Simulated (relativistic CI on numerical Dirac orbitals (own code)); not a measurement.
# Inner-shell lines of Ts96+

These numbers are calculated, not measured: Dirac-Coulomb-Breit CI, KLI orbitals optimised for each configuration, QED by a radiative potential, valence Slater integrals scaled by 0.85 (own radial code, finite nucleus).

Configuration list (outside the closed core 2s2 2p6 3s2 3p6): 1s2 3d3, 1s 3d3 4p. Levels of other configurations are missing.

The table holds the strongest lines. The upper levels have an inner-shell vacancy. Auger decay, open to those above the ionisation limit, is not computed, and radiative decays to configurations outside the model are missing too. Absolute energies can be off by a few tenths of a per cent, and at this charge the scaling can make term splittings too narrow, so close lines can change order. LS names give the leading component, which can be well under half, for lower levels too. Brackets number the levels in order of energy.

```csv
E (eV),Upper,Lower,A (s⁻¹),gA (s⁻¹)
214545.6,1s 3d3 4p 2I°_13/2 [50],1s2 3d3 2H_11/2 [10],3.96e+15,5.54e+16
215988.3,1s 3d3 4p 2F°_5/2 [87],1s2 3d3 2D_3/2 [1],8.49e+15,5.10e+16
216006.5,1s 3d3 4p 2D°_5/2 [140],1s2 3d3 2D_5/2 [7],9.31e+15,5.59e+16
216010.0,1s 3d3 4p 2F°_7/2 [141],1s2 3d3 2D_5/2 [7],9.90e+15,7.92e+16
216011.5,1s 3d3 4p 2G°_7/2 [130],1s2 3d3 2G_7/2 [5],6.76e+15,5.41e+16
216012.7,1s 3d3 4p 2H°_9/2 [132],1s2 3d3 2G_7/2 [5],9.01e+15,9.01e+16
216013.4,1s 3d3 4p 2H°_9/2 [128],1s2 3d3 2H_9/2 [3],6.17e+15,6.17e+16
216014.7,1s 3d3 4p 2I°_11/2 [129],1s2 3d3 2H_9/2 [3],8.80e+15,1.06e+17
216026.0,1s 3d3 4p 2G°_9/2 [167],1s2 3d3 2H_11/2 [10],5.80e+15,5.80e+16
216029.1,1s 3d3 4p 4D°_7/2 [179],1s2 3d3 4P_5/2 [12],1.00e+16,8.02e+16
216029.6,1s 3d3 4p 4G°_9/2 [155],1s2 3d3 4F_7/2 [8],8.15e+15,8.15e+16
216031.8,1s 3d3 4p 4G°_11/2 [160],1s2 3d3 4F_9/2 [9],8.04e+15,9.64e+16
216035.4,1s 3d3 4p 2G°_9/2 [196],1s2 3d3 2F_7/2 [14],9.03e+15,9.03e+16
216037.4,1s 3d3 4p 2I°_13/2 [183],1s2 3d3 2H_11/2 [10],9.12e+15,1.28e+17
216038.1,1s 3d3 4p 2F°_5/2 [209],1s2 3d3 2D_3/2 [16],9.14e+15,5.48e+16
216053.3,1s 3d3 4p 2D°_5/2 [223],1s2 3d3 2P_3/2 [18],9.54e+15,5.73e+16
216053.3,1s 3d3 4p 4G°_11/2 [214],1s2 3d3 4F_9/2 [17],9.87e+15,1.18e+17
216053.7,1s 3d3 4p 2F°_7/2 [229],1s2 3d3 2D_5/2 [19],1.05e+16,8.42e+16
216054.2,1s 3d3 4p 2G°_9/2 [215],1s2 3d3 4F_9/2 [17],9.53e+15,9.53e+16
216057.2,1s 3d3 4p 2D°_5/2 [231],1s2 3d3 2D_5/2 [19],8.39e+15,5.03e+16
```

The run behind this took 0.18 s (wall time) on one thread (processor not recorded).
